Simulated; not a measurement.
The protactinium ion Pa11+, configuration [Xe] 4f14 5d10 5f2 (not the ground configuration).

All-electron calculation, scalar-relativistic Kohn-Sham, PBEsol, spin-polarised, spherical densities, finite nucleus; open shells are filled with parallel spins first (spin-orbit coupling, left out, can overturn this in heavy ions); Fermi nuclear charge, rms radius 5.6995 fm. Program: a radial shooting solver on a logarithmic mesh with Libxc functionals.

Energy parts (hartree):
total: -27152.6690
kinetic: 31750.5539
electron-nucleus: -68127.3363
Hartree: 9674.8963
exchange-correlation: -450.7829

Orbitals (lengths in bohr, moments of r in powers of bohr):
orbital  occ.  eigenvalue (hartree)      <r>
1s up       1             -4153.004  0.01388
1s down     1             -4153.005  0.01388
2s up       1             -777.9856  0.05829
2s down     1             -777.9856  0.05829
2p up       3             -650.2376  0.05413
2p down     3             -650.2377  0.05413
3s up       1             -199.8796   0.1503
3s down     1             -199.8704   0.1503
3p up       3             -164.2929   0.1543
3p down     3             -164.2834   0.1543
3d up       5             -132.7675   0.1403
3d down     5             -132.7602   0.1403
4s up       1             -54.70809   0.3260
4s down     1             -54.70188   0.3260
4p up       3             -43.06492   0.3506
4p down     3             -43.05957   0.3506
4d up       5             -31.13238   0.3640
4d down     5             -31.12657   0.3640
4f up       7             -18.41802   0.3617
4f down     7             -18.40898   0.3616
5s up       1             -16.32774   0.6801
5s down     1             -16.29607   0.6791
5p up       3             -12.72779   0.7627
5p down     3             -12.68460   0.7611
5d up       5              -8.85624   0.8846
5d down     5              -8.79844   0.8819
5f up       2              -5.20787    1.156
5f down     0              -5.13356    1.154

The highest occupied level is 5f up at -141.71 eV. Spin moment in Bohr magnetons: 2. The electron density at the nucleus is 6.287e+06 e/bohr^3 (large components only). Summed over all electrons, <r^2> = 22.02 bohr^2, which gives a Langevin (diamagnetic) susceptibility term of -17.4 x 10^-6 cm^3/mol. The spin density at the nucleus is -26.21 e/bohr^3 (1s 0.11, 2s -0.76, 3s -5.20, 4s 4.65, 5s -25.00).

Run on one thread of a shared host, so times are rough (Intel(R) Xeon(R) Platinum 8488C): 0.27 s of CPU time, 0.3 s wall, 14 iterations on 2189 mesh points.
